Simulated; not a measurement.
Results of a calculation; reference values are marked as such.
All-electron atom: Fr XVIII in [Xe] 4f14 5d2. Code: a radial shooting solver on a logarithmic mesh with Libxc functionals. Model: non-relativistic Kohn-Sham, LB94 model potential, spin-polarised, spherical densities, point nucleus; open shells are filled with parallel spins first (spin-orbit coupling, left out, can overturn this in heavy ions); relativity is left out, which matters for an element this heavy.

Radial electron density D(r) = 4 pi r^2 rho(r):

r (bohr)  D(r) (e/bohr)   spin D(r)
0.001487          10.18  -0.0000356
0.001936          15.96  -0.0000557
0.002541          24.76  -0.0000865
0.003336          37.16   -0.000130
0.004343          52.93   -0.000185
0.005701          72.18   -0.000251
0.007483          91.77   -0.000314
0.009744          106.6   -0.000331
0.01279           112.8   -0.000154
0.01679           109.2    0.000805
0.02186           104.3     0.00453
0.02869           111.9      0.0180
0.03766           136.9      0.0587
0.04904           158.3       0.154
0.06437           152.7       0.328
0.08449           134.9       0.502
0.11              142.7       0.459
0.1444            151.9       0.126
0.188             118.6      0.0662
0.2468            94.93       0.753
0.324             108.1        1.02
0.4218            85.63       0.151
0.5537            41.23       0.508
0.7268            24.53        2.65
0.9464            14.83        2.94
1.242             4.032        1.17
1.63             0.3663       0.154
2.123          0.009999     0.00585

D(r) has 4 maxima, at r = 0.0130, 0.0536, 0.135, 0.332 bohr, and minima at 0.0222, 0.0901, 0.243 bohr, inside which lie 1.91, 11.45, 30.97 electrons.

The calculation behind this took 0.35 s on one thread (processor not recorded).
